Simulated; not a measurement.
Cf IV, 95 electrons, occupied as [Rn] 5f9. Method: scalar-relativistic Kohn-Sham, SOGGA, spin-polarised, spherical densities, finite nucleus; open shells are filled with parallel spins first (spin-orbit coupling, left out, can overturn this in heavy ions); Fermi nuclear charge, rms radius 5.84 fm (estimated from 0.836 A^(1/3) + 0.57 fm); computed with a radial shooting solver on a logarithmic mesh with Libxc functionals. Some entries of the table are withheld. Estimate them.

| orbital | occ. | eigenvalue (hartree) | <r^2> (bohr^2) |
|---|---|---|---|
| 1s down | 1 | -4978.536 | 0.0002181 |
| 1s up | 1 | -4978.536 | 0.0002181 |
| 2s up | 1 | -955.0887 | 0.003229 |
| 2s down | 1 | -955.0877 | 0.003229 |
| 2p up | 3 | -775.2091 | 0.002992 |
| 2p down | 3 | -775.2081 | 0.002992 |
| 3s up | 1 | -246.7705 | 0.02070 |
| 3s down | 1 | -246.7460 | 0.02070 |
| 3p up | 3 | -197.5557 | 0.02279 |
| 3p down | 3 | -197.5298 | 0.02279 |
| 3d up | 5 | -158.8404 | 0.01909 |
| 3d down | 5 | -158.8198 | 0.01909 |
| 4s up | 1 | -65.90967 | 0.09423 |
| 4s down | 1 | -65.89320 | 0.09424 |
| 4p up | 3 | -49.86819 | 0.1119 |
| 4p down | 3 | -49.85388 | 0.1119 |
| 4d up | 5 | -35.13381 | 0.1212 |
| 4d down | 5 | -35.11786 | 0.1212 |
| 4f up | 7 | -20.04301 | 0.1159 |
| 4f down | 7 | -20.01878 | 0.1158 |
| 5s up | 1 | -15.87897 | 0.3886 |
| 5s down | 1 | -15.80291 | 0.3873 |
| 5p up | 3 | -10.77192 | 0.4995 |
| 5p down | 3 | -10.67565 | 0.4976 |
| 5d up | 5 | -5.78498 | 0.6770 |
| 5d down | 5 | -5.67292 | 0.6751 |
| 6s up | 1 | -3.14964 | (1) |
| 6s down | 1 | -3.04998 | (2) |
| 6p up | 3 | -1.91985 | (3) |
| 6p down | 3 | -1.84787 | (4) |
| 5f up | 7 | -1.25149 | 1.498 |
| 5f down | 2 | -1.14259 | 1.570 |

Answer. 
(1) 6s up <r^2> (bohr^2): 1.839
(2) 6s down <r^2> (bohr^2): 1.867
(3) 6p up <r^2> (bohr^2): 2.823
(4) 6p down <r^2> (bohr^2): 2.901

Cost: the calculation behind this took 0.33 s (wall time) on one thread (processor not recorded).
